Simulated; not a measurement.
Consider the formal exchange of groups at the Si–B bond: `BCB[SiH2]F` + `[SiH3][GeH3]` → `F[SiH2][GeH2][SiH3]` + `BCB`.

Computed with an electronic-structure code on PBE0-D4/def2-TZVP structures; ΔE is electronic, products minus reactants. CBS: MP2 limit from def2 TZ/QZ plus the TZ coupled-cluster correction, frozen cores. For Ge outer-core shells are correlated without core-valence functions, which leaves a few kJ/mol of doubt a bond. Scalar relativity is left out up to krypton. Each species was taken in one conformer, which may not be the lowest.

```tsv
species	HF/CBS(def2) energy (Eh)
`BCB[SiH2]F`	-479.81921
`[SiH3][GeH3]`	-2367.85073
`F[SiH2][GeH2][SiH3]`	-2756.95106
`BCB`	-90.73088
```

Question: Work out ΔE.

Answer: ΔE = (-2756.95106) + (-90.73088) − (-479.81921) − (-2367.85073) = -0.01200 Eh = -31.5 kJ/mol. CCSD(T)/CBS gives -34.0 kJ/mol.

Largest T1 diagnostic among the species: 0.013.

Wall times of runs on species here: PBE0-D4/def2-TZVP vibrational analysis (3 runs), 26 to 87 s each. They ran on 2 to 4 threads of Arm Neoverse V1 (where recorded). Some shared hosts; development build.
